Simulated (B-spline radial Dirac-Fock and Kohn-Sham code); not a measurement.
# Subshell cross sections of Bk³⁺, photon energy 400 eV

System: the Bk³⁺ ion, configuration [Rn] 5f7 6d1 (an excited configuration).

Method: independent-particle photoionisation in a Dirac-Hartree-Slater potential with a Latter tail, all multipoles, thresholds from Dirac-Fock ΔSCF. Computed with a B-spline atomic structure program. The asymmetry parameter β is from the dipole term alone. Kinetic energies are from the vacuum level. Open shells are spread statistically over j, without multiplet splitting.

| subshell | electrons | binding (eV) | kinetic (eV) | σ (kb) | β |
| --- | --- | --- | --- | --- | --- |
| 5p1/2 | 2 | 370.1 | 29.86 | 69.6 | 1.16 |
| 5p3/2 | 4 | 292.2 | 107.8 | 194 | -0.45 |
| 5d3/2 | 4 | 176.0 | 224.0 | 89.5 | -0.86 |
| 5d5/2 | 6 | 164.2 | 235.8 | 162 | -0.50 |
| 5f5/2 | 3 | 41.99 | 358.0 | 100 | 0.03 |
| 5f7/2 | 4 | 40.36 | 359.6 | 139 | 0.11 |
| 6s | 2 | 95.43 | 304.6 | 16.2 | 0.85 |
| 6p1/2 | 2 | 69.67 | 330.3 | 11.5 | 0.00 |
| 6p3/2 | 4 | 55.43 | 344.6 | 40.5 | 0.21 |
| 6d3/2 | 0.4 | 29.06 | 370.9 | 1.30 | -0.52 |
| 6d5/2 | 0.6 | 28.27 | 371.7 | 2.23 | 0.02 |

Branching ratios of the spin-orbit partners (statistical value in brackets): 5p 2.79 (2.00), 5d 1.82 (1.50), 5f 1.39 (1.33), 6p 3.52 (2.00), 6d 1.71 (1.50).
